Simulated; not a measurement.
`CC1[SiH2]S1`. Charge 0, multiplicity 1.

Cartesian coordinates in Å:
```
C -0.3972 0.7970 1.0616
C 0.5644 0.1191 0.1212
Si 0.0229 -0.8648 -1.3423
S 0.8116 -1.7192 0.3899
H -1.3541 0.2726 1.0991
H -0.5832 1.8241 0.7335
H 0.0023 0.8350 2.0787
H 1.5288 0.6162 0.0381
H 0.8329 -0.8788 -2.5810
H -1.4284 -1.0014 -1.5989
```

Q: List the harmonic frequencies (cm⁻¹, unscaled) at PBE0-D4/def2-TZVP. (Best estimate.)

A: Computed: 222, 241, 302, 508, 545, 572, 594, 681, 739, 947, 966, 1014, 1071, 1132, 1303, 1403, 1474, 1489, 2245, 2261, 3040, 3107, 3120, 3141.

Q: Is this a minimum?

A: Yes, all 24 modes are real.

Q: Give the ideal-gas thermochemistry at 298.15 K and 1 bar (rigid rotor, harmonic oscillator; point group C1, symmetry number 1).

A: Zero-point energy 192.1 kJ/mol; H(298) − E = 208.9 kJ/mol; entropy 308.4 J/(mol·K), of which translation 165.0, rotation 108.3, vibration 35.1; G(298) − E = 116.9 kJ/mol.

Q: Rotational constants (cm⁻¹)?

A: 0.2005, 0.1445, 0.09464.

Wall-clock times of runs on this molecule (10 atoms): PBE0-D4/def2-TZVP relaxation, 35 s; PBE0-D4/def2-TZVP vibrational analysis, 3.2 min. They ran on 2 threads of Arm Neoverse V1. The hosts were shared with other jobs. The program was a development build.
